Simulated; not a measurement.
Reaction (hydrogenolysis of a B–Al bond): `C[B](C)[AlH2]` + H₂ → `CBC` + `[AlH3]`

Gas-phase electronic energies from the program, PBE0-D4/def2-TZVP geometries. CCSD(T)/CBS is the MP2 limit (def2-TZVPP, def2-QZVPP) plus CCSD(T) − MP2 in def2-TZVPP, frozen cores. This one scheme is used for every species. Functionals use def2-TZVPP.

```
       level  ΔE (kJ/mol)
   revPBE-D4        -40.5
       BHLYP        -73.5
 HF/def2-SVP        -89.7
MP2/def2-SVP        -64.0
```

Problem. What does CCSD(T)/CBS give? (Estimate.)

Solution. The calculation gave: -55.1 kJ/mol. The listed levels differ from it by 14.6, -18.4, -34.6, -8.9 kJ/mol.

Largest T1 diagnostic among the species: 0.011.

From r2SCAN to r2SCAN0 (25 % exact exchange), in def2-TZVPP and without D4, ΔE moves by −5.2 kJ/mol. Leaving LDA and LC-ωPBE aside and taking each functional with its dispersion term where it has one, the values, not all of them listed here, spread over 28.8 kJ/mol, from B97M-V to revPBE-D4.

CCSD(T)/CBS has its own doubt, a few kJ/mol and more with outer-core shells, so smaller differences from it don't rank the levels.

Wall-clock times of runs on species here (2 to 12 atoms): CCSD(T)/def2-SVP single point (4 runs), 0.1 to 4.9 s each; PBE0-D4/def2-TZVP vibrational analysis (4 runs), 0.15 s to 3.7 min each. They ran on 2 threads of Arm Neoverse V1 (where recorded). Some hosts were shared, and the program was a development build.
